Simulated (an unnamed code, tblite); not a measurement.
Spin states of trans-MnF2(en)2 (C₄H₁₆F₂MnN₄), formally d⁵, each relaxed with r2SCAN-D4/def2-SVP in the unnamed code. Electronic energies in the gas phase.

The xTB rows come from tblite. Correlated methods freeze 15 core orbitals; core or outer-core shells of Mn are correlated, in sets that lack core-valence functions. Single mean-field runs in def2-TZVP are fitted with def2-universal-jkfit. The name describes the sextet; other states may take another shape.

Doublet geometry:

```tsv
atom	x (Å)	y (Å)	z (Å)
Mn1	-0.007	0.002	-0.008
F2	0.958	1.316	1.020
F3	-0.956	-1.338	-1.010
N4	1.778	-0.996	-0.086
C5	2.209	-1.024	-1.486
C6	1.936	0.340	-2.093
N7	0.523	0.658	-1.873
H8	2.318	-0.326	0.477
H9	1.869	-1.925	0.332
H10	3.275	-1.296	-1.626
H11	1.586	-1.780	-1.995
H12	2.534	1.106	-1.568
H13	2.237	0.345	-3.161
H14	-0.096	-0.018	-2.346
H15	0.311	1.601	-2.207
N16	-1.570	1.291	0.288
C17	-2.485	0.694	1.265
C18	-1.649	-0.005	2.322
N19	-0.749	-0.942	1.647
H20	-0.970	2.007	0.722
H21	-2.094	1.711	-0.483
H22	-3.169	1.423	1.746
H23	-3.103	-0.049	0.730
H24	-1.010	0.738	2.830
H25	-2.309	-0.476	3.079
H26	-1.256	-1.690	1.158
H27	-0.109	-1.368	2.323
```

Sextet geometry (C2 within 0.1 Å):

```xyz
27

Mn    0.0668   -0.2159    0.0831
F    -0.5047    0.2566    1.9243
F     0.7093   -0.9011   -1.6646
N     2.1890   -0.4081    0.9513
C     3.0934    0.1318   -0.0656
C     2.6738    1.5431   -0.4600
N     1.2941    1.5483   -0.9333
H     2.1507    0.1662    1.7969
H     2.4700   -1.3465    1.2345
H     4.1555    0.1509    0.2510
H     2.9931   -0.5229   -0.9478
H     2.7528    2.2104    0.4198
H     3.4040    1.9175   -1.2075
H     1.1821    0.8684   -1.7072
H     0.9989    2.4775   -1.2274
N    -2.0366    0.8796   -0.1042
C    -3.1159   -0.1002   -0.1532
C    -2.7166   -1.3663    0.5958
N    -1.4785   -1.9202    0.0441
H    -1.7714    1.0658    0.8801
H    -2.2903    1.7454   -0.5767
H    -4.0702    0.2639    0.2815
H    -3.3259   -0.3487   -1.2114
H    -2.4957   -1.0987    1.6429
H    -3.5676   -2.0761    0.5760
H    -1.5512   -2.1450   -0.9511
H    -1.2089   -2.7758    0.5288
```

Run but left out: HF/STO-3G, HF/def2-TZVP, PBE-QIDH/def2-TZVP, MP2/def2-TZVP (doublet: ⟨S²⟩ 1.14 to 2.43, where a pure state has 0.75).

The quartet was relaxed too but is left out (at the level of its geometry, ⟨S²⟩ 4.16, where a pure state has 3.75); at PBE0-D4/def2-TZVP it lies 1.39 eV above the lowest shown.

Second-order perturbation terms are unreliable where d shells bring near-degenerate states, and here B2PLYP/def2-TZVP lies more than 0.4 eV from the median of the functionals without such a term.

| level | sextet − doublet (kcal/mol) | lowest of these | remarks |
| --- | --- | --- | --- |
| GFN1-xTB | 72.1 | doublet | – |
| GFN2-xTB | 57.1 | doublet | – |
| PBE-D4/def2-TZVP | -18.4 | sextet | – |
| revPBE-D4/def2-TZVP | -21.5 | sextet | – |
| r2SCAN-D4/def2-TZVP | -33.2 | sextet | spin-contaminated (⟨S²⟩ 0.85) (doublet) |
| PBE0-D4/def2-TZVP | -40.8 | sextet | – |
| B2PLYP/def2-TZVP | -43.2 | sextet | spin-contaminated (⟨S²⟩ 0.88) (doublet) |
| RPA@PBE/def2-TZVP | -39.2 | sextet | – |

```csv
state,donor atoms,mean metal–ligand distance (Å),range (Å),Mulliken spin on the metal (PBE0)
doublet,6,2.006,1.92–2.05,1.05
sextet,6,2.221,1.98–2.38,4.90
```

⟨S²⟩ at PBE0-D4/def2-TZVP: doublet 0.80 (pure 0.75), sextet 8.75 (pure 8.75).

Change of the sextet − doublet gap on mixing in exact exchange, in kcal/mol: PBE to PBE0 (25 % exact exchange) -22.4.

The xTB methods have no term that favours high spin, so they put low spin too low.

Time and hardware: 18 timed runs behind this (inputs of 27 atoms), on 1 to 2 threads of AMD EPYC 7R13, plus one NVIDIA H100 GPU for 14 of the runs. Of these: revPBE-D4/def2-TZVP single point in the unnamed code (2 runs), 17 to 19 s each on one NVIDIA H100 GPU, with 2 threads; PBE-D4/def2-TZVP single point in the unnamed code (2 runs), 16 to 22 s each on one NVIDIA H100 GPU, with 2 threads; r2SCAN-D4/def2-TZVP single point in the unnamed code (2 runs), 21 s each on one NVIDIA H100 GPU, with 2 threads; PBE0-D4/def2-TZVP single point in the unnamed code (2 runs), 18 to 25 s each on one NVIDIA H100 GPU, with 2 threads; r2SCAN-D4/def2-SVP relaxation in the unnamed code (2 runs), 75 to 90 s each on one NVIDIA H100 GPU, with 2 threads. The hosts and some GPUs were shared, and the unnamed code was a development build.
